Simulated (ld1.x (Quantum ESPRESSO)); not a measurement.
**Pseudopotential generation for arsenic (As): TM semilocal, LDA (PZ), scalar-relativistic.**

```
Element                 : arsenic
Generator               : ld1.x (Quantum ESPRESSO) 7.5
Type                    : norm-conserving Troullier–Martins (semilocal form)
Functional              : LDA (PZ)
Relativity              : scalar-relativistic
Frozen core             : [Ne] 3s2
Valence charge          : 21
Reference configuration : 3p6 3d10 4s2 4p3
Partial waves           : 4s (bound): rc 1.50 bohr; 3d (bound): rc 1.00 bohr; 3p (bound): rc 1.00 bohr
Local potential         : the p channel
Core correction         : Bessel-smoothed model core inside 0.95 bohr
```

Occupied shells without a wave of their own: 4p. They enter only through the test configuration that unscreens the potential, and ld1.x also counts them in the model core charge.

All-electron outer shells of the reference configuration (LDA (PZ), scalar-relativistic, ld1.x):

```
shell  level (eV)  outermost node (bohr)  outermost maximum (bohr)
   2p    -1302.98                      –                      0.14
   3s     -189.50                   0.25                      0.52
   3p     -133.41                   0.22                      0.52
   3d      -40.89                      –                      0.47
   4s      -14.70                   0.73                      1.61
   4p       -5.35                   0.78                      1.97
```

**Question.** Estimate the cutoffs (Ry, on a coarse ladder) from which the occupation-weighted sum of valence levels, in a spherical-Bessel basis at the reference potential, stays within 10 and 1 mRy of its value at 400 Ry.

**Answer.** 260 Ry and over 300 Ry.

**Question.** Which valence shell sets the plane-wave cutoff?

**Answer.** 3d: its level needs 260 Ry to come within 1 mRy, against 180 Ry for 3p.

**Question.** Tests: 3p6 3d10 4s2 4p2; 3p6 3d10 4s2 4p1; 3p6 3d10 4s2 4p0; 3p6 3d10 4s2 4p3.3; 3p6 3d10 4s1 4p4; 3p6 3d9 4s2 4p3; 3p6 3d10 4s2 4p2.5. Which has the largest error in its energy relative to the reference configuration, and how large is it?

**Answer.** 3p6 3d10 4s2 4p0, with -1526 meV (all-electron minus pseudo) on +55.53 eV.

ld1.x takes every shell without a wave as core, so the model core holds the 4p electrons as well and exchange and correlation see them twice. This cancels in the reference configuration, but the file is broken for other ones, and its errors say nothing about a proper core correction.

Timing: the calculation behind this needed 3 s of wall time on one thread (processor not recorded).
